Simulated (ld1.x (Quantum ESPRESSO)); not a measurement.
**LDA (PZ) TM dataset for Ra, scalar-relativistic all-electron reference.**

ld1.x (Quantum ESPRESSO) 7.5 input, shortened:

```
&input
   title='Ra', zed=88., rel=1, dft='PZ', iswitch=3,
   config='[Rn] 6d0 7s2 7p0'
 /
 &inputp
   pseudotype=2, tm=.true., lloc=2,
   nlcc=.true., rcore=1.80
 /
3
6S  1  0   2.00   0.00  1.58  1.58  0.0
6P  2  1   6.00   0.00  2.06  2.06  0.0
6D  3  2   0.00   0.00  3.16  3.16  0.0
 &test
   configts(1)='6s2 6p6 6d0 7s2 7p0'
 /
```

Occupied shells without a wave of their own: 7s. They enter only through the test configuration that unscreens the potential, and ld1.x also counts them in the model core charge.

- Cutoffs needed: 40 Ry and 80 Ry (the cutoffs (Ry, on a coarse ladder) from which the occupation-weighted sum of valence levels, in a spherical-Bessel basis at the reference potential, stays within 10 and 1 mRy of its value at 400 Ry)
- Ghost test: no extra level below or beside the all-electron valence levels (s, p, d, f tested) (spherical-Bessel basis up to 400 Ry, 20 bohr box)
- Largest excitation error: -1681 meV (all-electron minus pseudo) for 6s2 6p6 6d0 7s0 7p0, out of 7 test configurations

The potential misses its own reference levels by up to 0.3 eV. ld1.x takes every shell without a wave as core, so the model core holds the 7s electrons as well and exchange and correlation see them twice. This cancels in the reference configuration, but the file is broken for other ones, and its errors say nothing about a proper core correction.

Timing: the calculation behind this took 6 s of wall time on one thread (processor not recorded).
